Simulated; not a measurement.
Results of a calculation; reference values are marked as such.
Problem. Lr IV, configuration [Rn] 5f14. Level of theory: Dirac Kohn-Sham, BLYP, spin-unpolarised, spherical densities, finite nucleus; Fermi nuclear charge, rms radius 5.95 fm (estimated from 0.836 A^(1/3) + 0.57 fm) (a radial shooting solver on a logarithmic mesh with Libxc functionals). Some entries of the table are withheld. Estimate them.

orbital,occ.,eigenvalue (Ry),<1/r> (bohr^-1),<r^2> (bohr^2)
1s1/2,2,-11266.48,152.6,0.0001871
2s1/2,2,-2202.498,39.72,0.002700
2p1/2,2,-2136.622,39.88,0.001800
2p3/2,4,-1634.509,26.01,0.002952
3s1/2,2,-576.5016,(1),0.01760
3p1/2,2,-545.3318,14.16,0.01557
3p3/2,4,-426.2829,10.47,0.02156
3d3/2,4,-377.2991,10.38,0.01594
3d5/2,6,-354.9851,9.735,0.01750
4s1/2,2,-157.4006,6.092,0.07985
4p1/2,2,-142.6629,5.993,0.07835
4p3/2,4,-109.9202,4.732,0.1035
4d3/2,4,-86.73294,4.561,(2)
4d5/2,6,-81.02834,4.334,(3)
4f5/2,6,(4),4.103,0.09572
4f7/2,8,(5),4.018,0.09913
5s1/2,2,-38.22471,(6),0.3215
5p1/2,2,-31.99696,2.672,0.3399
5p3/2,4,-23.28981,2.183,0.4500
5d3/2,4,-14.19157,(7),0.5359
5d5/2,6,-12.91772,(8),0.5804
6s1/2,2,-7.03535,1.156,1.542
6p1/2,2,-5.12954,1.033,1.890
6p3/2,4,-3.75494,0.8243,2.750
5f5/2,6,-2.82782,1.371,(9)
5f7/2,8,-2.63163,1.328,(10)

Solution. 
(1) 3s1/2 <1/r> (bohr^-1): 14.21
(2) 4d3/2 <r^2> (bohr^2): 0.1000
(3) 4d5/2 <r^2> (bohr^2): 0.1075
(4) 4f5/2 eigenvalue (Ry): -50.47132
(5) 4f7/2 eigenvalue (Ry): -48.85897
(6) 5s1/2 <1/r> (bohr^-1): 2.781
(7) 5d3/2 <1/r> (bohr^-1): 1.965
(8) 5d5/2 <1/r> (bohr^-1): 1.871
(9) 5f5/2 <r^2> (bohr^2): 1.138
(10) 5f7/2 <r^2> (bohr^2): 1.221

The calculation behind this needed 0.22 s on one thread (processor not recorded).
